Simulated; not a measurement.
Species: Tb2+. Configuration: [Xe] 4f7 5f2 (not the ground configuration).

All-electron calculation, scalar-relativistic Kohn-Sham, r2SCAN, spin-polarised, spherical densities, finite nucleus; open shells are filled with parallel spins first (spin-orbit coupling, left out, can overturn this in heavy ions); meta-GGA in the generalised Kohn-Sham scheme; Fermi nuclear charge, rms radius 5.06 fm. Program: a radial shooting solver on a logarithmic mesh with Libxc functionals.

Energy parts (Ry):
total: -23414.8424
kinetic: 25199.9699
electron-nucleus: -57043.6278
Hartree: 8939.4122
exchange-correlation: -510.5967

Orbitals (lengths in bohr, moments of r in powers of bohr; <r^-3> diverges for s and p1/2):
[
 {"orbital": "1s up", "occ.": "1", "eigenvalue (Ry)": "-3819.598", "<r^-3>": "-", "<r^4>": "1.065e-06", "<r^2>": "0.0006318", "<r>": "0.02151"},
 {"orbital": "1s down", "occ.": "1", "eigenvalue (Ry)": "-3819.598", "<r^-3>": "-", "<r^4>": "1.065e-06", "<r^2>": "0.0006318", "<r>": "0.02151"},
 {"orbital": "2s down", "occ.": "1", "eigenvalue (Ry)": "-637.2604", "<r^-3>": "-", "<r^4>": "0.0001683", "<r^2>": "0.009887", "<r>": "0.09148"},
 {"orbital": "2s up", "occ.": "1", "eigenvalue (Ry)": "-637.2600", "<r^-3>": "-", "<r^4>": "0.0001683", "<r^2>": "0.009887", "<r>": "0.09148"},
 {"orbital": "2p up", "occ.": "3", "eigenvalue (Ry)": "-566.3403", "<r^-3>": "12100", "<r^4>": "0.0001264", "<r^2>": "0.007991", "<r>": "0.08090"},
 {"orbital": "2p down", "occ.": "3", "eigenvalue (Ry)": "-566.3395", "<r^-3>": "12100", "<r^4>": "0.0001264", "<r^2>": "0.007991", "<r>": "0.08090"},
 {"orbital": "3s up", "occ.": "1", "eigenvalue (Ry)": "-144.4788", "<r^-3>": "-", "<r^4>": "0.006455", "<r^2>": "0.06537", "<r>": "0.2392"},
 {"orbital": "3s down", "occ.": "1", "eigenvalue (Ry)": "-144.1992", "<r^-3>": "-", "<r^4>": "0.006422", "<r^2>": "0.06521", "<r>": "0.2389"},
 {"orbital": "3p up", "occ.": "3", "eigenvalue (Ry)": "-122.4951", "<r^-3>": "2561", "<r^4>": "0.006797", "<r^2>": "0.06568", "<r>": "0.2380"},
 {"orbital": "3p down", "occ.": "3", "eigenvalue (Ry)": "-122.2153", "<r^-3>": "2570", "<r^4>": "0.006754", "<r^2>": "0.06549", "<r>": "0.2377"},
 {"orbital": "3d up", "occ.": "5", "eigenvalue (Ry)": "-93.80967", "<r^-3>": "342.7", "<r^4>": "0.005429", "<r^2>": "0.05522", "<r>": "0.2168"},
 {"orbital": "3d down", "occ.": "5", "eigenvalue (Ry)": "-93.59288", "<r^-3>": "343.9", "<r^4>": "0.005379", "<r^2>": "0.05499", "<r>": "0.2164"},
 {"orbital": "4s up", "occ.": "1", "eigenvalue (Ry)": "-31.57891", "<r^-3>": "-", "<r^4>": "0.1572", "<r^2>": "0.3293", "<r>": "0.5403"},
 {"orbital": "4s down", "occ.": "1", "eigenvalue (Ry)": "-30.94196", "<r^-3>": "-", "<r^4>": "0.1574", "<r^2>": "0.3294", "<r>": "0.5404"},
 {"orbital": "4p up", "occ.": "3", "eigenvalue (Ry)": "-24.28059", "<r^-3>": "573.2", "<r^4>": "0.2051", "<r^2>": "0.3710", "<r>": "0.5714"},
 {"orbital": "4p down", "occ.": "3", "eigenvalue (Ry)": "-23.64439", "<r^-3>": "571.4", "<r^4>": "0.2061", "<r^2>": "0.3715", "<r>": "0.5717"},
 {"orbital": "4d up", "occ.": "5", "eigenvalue (Ry)": "-14.21702", "<r^-3>": "64.94", "<r^4>": "0.3163", "<r^2>": "0.4425", "<r>": "0.6182"},
 {"orbital": "4d down", "occ.": "5", "eigenvalue (Ry)": "-13.58045", "<r^-3>": "64.55", "<r^4>": "0.3234", "<r^2>": "0.4456", "<r>": "0.6199"},
 {"orbital": "5s up", "occ.": "1", "eigenvalue (Ry)": "-6.10898", "<r^-3>": "-", "<r^4>": "4.615", "<r^2>": "1.786", "<r>": "1.263"},
 {"orbital": "5s down", "occ.": "1", "eigenvalue (Ry)": "-5.83032", "<r^-3>": "-", "<r^4>": "5.089", "<r^2>": "1.872", "<r>": "1.293"},
 {"orbital": "5p up", "occ.": "3", "eigenvalue (Ry)": "-4.21187", "<r^-3>": "90.12", "<r^4>": "8.058", "<r^2>": "2.327", "<r>": "1.437"},
 {"orbital": "5p down", "occ.": "3", "eigenvalue (Ry)": "-4.01009", "<r^-3>": "82.58", "<r^4>": "8.760", "<r^2>": "2.431", "<r>": "1.471"},
 {"orbital": "4f up", "occ.": "7", "eigenvalue (Ry)": "-3.24458", "<r^-3>": "9.604", "<r^4>": "1.290", "<r^2>": "0.7465", "<r>": "0.7715"},
 {"orbital": "4f down", "occ.": "0", "eigenvalue (Ry)": "-2.65446", "<r^-3>": "9.194", "<r^4>": "1.669", "<r^2>": "0.8256", "<r>": "0.8045"},
 {"orbital": "5f up", "occ.": "2", "eigenvalue (Ry)": "-0.54216", "<r^-3>": "0.1618", "<r^4>": "1011", "<r^2>": "25.54", "<r>": "4.745"}
]

The highest occupied level is 5f up at -7.376 eV. The configuration is held as typed, so some empty levels lie below it. Summed over all electrons, <r^2> = 82.71 bohr^2, which gives a Langevin (diamagnetic) susceptibility term of -65.5 x 10^-6 cm^3/mol. Spin moment in Bohr magnetons: 9. The density falls to 0.001 e/bohr^3 at r = 5.45 bohr. The spin density at the nucleus is 8.66 e/bohr^3 (1s 0.03, 2s -0.73, 3s -24.04, 4s 5.04, 5s 28.36). The electron density at the nucleus is 7.2e+05 e/bohr^3 (large components only).

Run time: the calculation behind this took 0.28 s of wall time on one thread (processor not recorded).
